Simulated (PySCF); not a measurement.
Geometry (Å), X unknown:
| atom | x | y | z |
| --- | --- | --- | --- |
| X1 | -1.28 | -1.31 | 0.00 |
| N2 | 0.97 | -1.05 | 0.07 |
| C3 | 1.29 | 0.32 | -0.30 |
| C4 | 0.29 | 1.29 | 0.32 |
| N5 | -1.07 | 0.94 | -0.08 |
| H6 | 1.28 | -1.29 | 1.01 |
| H7 | 1.37 | -1.75 | -0.56 |
| H8 | 2.31 | 0.62 | -0.01 |
| H9 | 1.23 | 0.40 | -1.40 |
| H10 | 0.34 | 1.21 | 1.42 |
| H11 | 0.56 | 2.32 | 0.06 |
| H12 | -1.29 | 1.24 | -1.02 |
| H13 | -1.79 | 1.30 | 0.54 |
| F14 | -3.25 | -1.04 | 0.00 |
| F15 | -1.00 | -3.28 | 0.00 |

Total charge 0, multiplicity 2, PBE0-D3(BJ)/def2-SVP geometry.

g tensor, PBE0, dyall-v2z on X and pcH-1 elsewhere, two-component X2C with screened spin–orbit coupling, gas phase (PySCF). g = 2.033, 2.040, 2.191.

Question: What is X, and roughly how large is its isotropic hyperfine coupling?

Answer: X is silver (Ag); A(iso) of 107Ag at X1 is 145 MHz. The species is `[F][Ag]1([F])<-[NH2]CC[NH2]->1`, C2H8AgF2N2.

Run time: the PySCF run behind this (15 atoms in its input) took 11 min of wall time on one thread of Intel Xeon Platinum 8488C, with a peak memory of 1.8 GiB. The host was shared with other jobs.
